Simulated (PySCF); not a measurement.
# A series of related compounds

GIAO PBE0/pcSseg-1 with x2c-TZVPall-2c (s decontracted) on the heavy atoms, X2C, PBE0-D3(BJ)/def2-SVP geometries, gas phase, PySCF. M is the heaviest atom of each compound, L the lightest kind of atom bonded to it; the spin change is spin–orbit less spin-free X2C; one conformer each, equivalent atoms averaged; a dash stands where the basis or a missing run makes a value unusable.

Known, with spin–orbit coupling:
| compound | M | σ(M), ppm | δ(M), ppm (reference) | L | σ(L), ppm | spin change at L, ppm | size of Vzz(M), au |
| --- | --- | --- | --- | --- | --- | --- | --- |
| In(NCMe)F3 | In | 4370 | -393 (InCl4-) | N | 24.7 | -2.1 | 2.87 |

Task: Fill in the table for: In(CNMe)F3; In(SMe2)F3.

Result: 
| compound | M | σ(M), ppm | δ(M), ppm (reference) | L | σ(L), ppm | spin change at L, ppm | size of Vzz(M), au |
| --- | --- | --- | --- | --- | --- | --- | --- |
| In(CNMe)F3 | In | 4310 | -333 (InCl4-) | C | 35.1 | -3.8 | 2.38 |
| In(SMe2)F3 | In | 4285 | -308 (InCl4-) | F | 400.7 | +1.4 | 2.16 |

Run times: 6 timed runs behind this (inputs of 10 to 13 atoms) took 59 s to 4.3 min of wall time each (median 2.2 min), on one thread of Arm Neoverse V1. The hosts were shared with other jobs, which can slow a run.
